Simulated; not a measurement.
All-electron atom: Fr16+ in [Xe] 4f14 5d3 (the NIST ground configuration).

Method: scalar-relativistic Kohn-Sham, PBE, spin-polarised, spherical densities, point nucleus; open shells are filled with parallel spins first (spin-orbit coupling, left out, can overturn this in heavy ions); computed with a radial shooting solver on a logarithmic mesh with Libxc functionals.

Energy parts (hartree):
part                       energy
total                 -24174.9556
kinetic                27870.0887
electron-nucleus      -59929.4923
Hartree                 8300.5358
exchange-correlation    -416.0878

Orbitals (lengths in bohr, moments of r in powers of bohr; r(max) is where P^2 peaks):
orbital  occ.  eigenvalue (hartree)    r(max)  <1/r>      <r>       <r^4>
1s up       1             -3738.972  0.008941  111.6  0.01479   2.616e-07
1s down     1             -3738.972  0.008941  111.6  0.01479   2.616e-07
2s up       1             -693.6423   0.05249  26.26  0.06217  0.00003679
2s down     1             -693.6189   0.05249  26.26  0.06217  0.00003679
2p up       3             -587.8868   0.04426  22.50  0.05718  0.00003193
2p down     3             -587.8672   0.04426  22.50  0.05718  0.00003193
3s up       1             -179.8070    0.1482  9.713   0.1604    0.001305
3s down     1             -179.7973    0.1482  9.713   0.1603    0.001305
3p up       3             -150.0118    0.1497  8.643   0.1634    0.001503
3p down     3             -150.0010    0.1497  8.643   0.1634    0.001503
3d up       5             -122.0342    0.1221  8.069   0.1483    0.001154
3d down     5             -122.0166    0.1221  8.069   0.1483    0.001154
4s up       1             -52.12066    0.3311  4.221   0.3494     0.02715
4s down     1             -52.09901    0.3312  4.220   0.3494     0.02714
4p up       3             -42.34850    0.3514  3.759   0.3740     0.03685
4p down     3             -42.32802    0.3514  3.758   0.3740     0.03679
4d up       5             -31.79667    0.3552  3.396   0.3894     0.04708
4d down     5             -31.77208    0.3553  3.397   0.3892     0.04689
4f up       7             -20.34200    0.3127  3.047   0.3921     0.05890
4f down     7             -20.31327    0.3127  3.050   0.3914     0.05819
5s up       1             -18.99906    0.6934  1.913   0.7245      0.4709
5s down     1             -18.86755    0.6913  1.923   0.7224      0.4668
5p up       3             -15.90482    0.7617  1.695   0.7984      0.7018
5p down     3             -15.75320    0.7594  1.701   0.7968      0.6993
5d up       3             -12.35053    0.8490  1.469   0.8993       1.165
5d down     0             -12.19042    0.8469  1.470   0.8997       1.173

The highest occupied level is 5d up at -336.07 eV. Spin moment in Bohr magnetons: 3. Summed over all electrons, <r^2> = 14.18 bohr^2, which gives a Langevin (diamagnetic) susceptibility term of -11.2 x 10^-6 cm^3/mol.

The calculation behind this needed 0.38 s of wall time on one thread (processor not recorded).
